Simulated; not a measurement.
`F[SiH](F)Br` + `C/C(Br)=C\F` → `F[Si](F)(Br)Br` + `C/C=C\F`  (formal exchange of groups at the Si–H bond)

Gas-phase electronic energies from the program, PBE0-D4/def2-TZVP geometries. CBS: MP2 limit from def2 TZ/QZ plus the TZ coupled-cluster correction, frozen cores. Double bonds are as drawn, so ΔE can hold a change between cis and trans. Functionals use def2-TZVPP. For Br outer-core shells are correlated without core-valence functions, which leaves a few kJ/mol of doubt a bond. Scalar relativity is left out up to krypton.

`F[SiH](F)Br`:

Cartesian coordinates in Å:
```
F -0.071 1.353 0.859
Si 0.070 -0.025 0.104
F 1.504 -0.064 -0.553
Br -1.439 -0.136 -1.469
H -0.064 -1.128 1.060
```

`C/C(Br)=C\F`:

Cartesian coordinates in Å:
```
C -0.196 0.772 -0.837
C 0.329 -0.342 -0.012
Br 1.743 -1.353 -0.753
C -0.095 -0.699 1.189
F -1.092 -0.039 1.791
H 0.593 1.496 -1.056
H -1.004 1.280 -0.310
H -0.576 0.400 -1.792
H 0.298 -1.515 1.781
```

`F[Si](F)(Br)Br`:

Cartesian coordinates in Å:
```
F 0.136 1.631 0.111
Si 0.035 0.073 -0.076
F 0.517 -0.259 -1.536
Br -2.039 -0.540 0.149
Br 1.351 -0.905 1.351
```

`C/C=C\F`:

Cartesian coordinates in Å:
```
C -1.043 0.398 -0.245
C 0.417 0.379 0.046
C 1.139 -0.698 0.294
F 0.610 -1.931 0.310
H -1.578 1.009 0.487
H -1.238 0.837 -1.228
H -1.466 -0.606 -0.228
H 0.958 1.319 0.061
H 2.201 -0.707 0.505
```

| species | ωB97M-V energy (Eh) |
| --- | --- |
| `F[SiH](F)Br` | -3064.01469 |
| `C/C(Br)=C\F` | -2790.56335 |
| `F[Si](F)(Br)Br` | -5637.48725 |
| `C/C=C\F` | -217.14495 |

Problem. Work out ΔE.

Solution. ΔE = (-5637.48725) + (-217.14495) − (-3064.01469) − (-2790.56335) = -0.05416 Eh = -142.2 kJ/mol. CCSD(T)/CBS gives -140.8 kJ/mol.

Largest T1 diagnostic among the species: 0.011.

In def2-TZVPP, CCSD(T) changes the Hartree–Fock value by +13.0 kJ/mol (the triples alone add +2.6 kJ/mol) and MP2 changes it by +11.7 kJ/mol. From PBE to PBE0 (25 % exact exchange), in def2-TZVPP and without D4, ΔE moves by −6.1 kJ/mol.

Wall-clock times of runs on species here (5 to 9 atoms): PBE0-D4/def2-TZVPP single point (4 runs), 2.6 to 4.6 s each; B97M-V/def2-TZVPP single point (3 runs), 7.5 to 14 s each; wB97M-V/def2-TZVPP single point (4 runs), 9.5 to 18 s each; PBE0-D4/def2-TZVP relaxation (4 runs), 16 to 34 s each; PBE0-D4/def2-TZVP vibrational analysis (3 runs), 79 s to 2.5 min each; CCSD(T)/def2-TZVPP single point (4 runs), 40 s to 3.1 min each. They ran on 2 to 4 threads of Arm Neoverse V1 (where recorded). Some hosts were shared with other jobs. The program was a development build.
